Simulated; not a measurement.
A made-up structure of CH2BLiN, doublet:

```xyz
6
angstrom
Li -1.0732 -1.5803 -0.3910
N -0.3586 -0.3833 -0.0636
B 0.8135 -0.0006 -0.2594
C -0.2717 0.7963 0.4558
H 1.8692 -0.3560 -0.7606
H -0.9792 1.5238 1.0187
```

It is relaxed with PBE-D4/def2-SVP and then PBE0-D4/def2-TZVP. Atoms count as bonded within 1.22 times the sum of their covalent radii (H–H: 0.88 Å). The end point is not checked to be a true minimum.

**Question.** Does its bonding change? (A judgement: the text doesn't fix the answer.)

**Answer.** By the calculation: Yes. Formed: none; broken: Li1–B3.

Where it ends: The first stage lowers the energy by 2.67 eV in 10 steps. It ends as CH₂BLiN ([Li][N]1[BH][CH]1):
```tsv
atom	x (Å)	y (Å)	z (Å)
Li1	-1.4021	-1.8799	-0.4263
N2	-0.4455	-0.4705	-0.0766
B3	0.8715	0.1207	-0.2223
C4	-0.1640	0.8261	0.4365
H5	1.9462	-0.1088	-0.6724
H6	-0.8060	1.5123	0.9610
```

Labels in which every atom is bracketed show which atoms are joined, not bond orders.

For scale, one of the runs: PBE0-D4/def2-TZVP relaxation, 119 basis functions, launched by `dft run in.yaml --threads 2 --pin off --events-out ev --progress --plain --max-ram 4352MiB`. Hardware: 2 CPU threads of an Arm Neoverse V1, shared host. Wall time about 42 s.
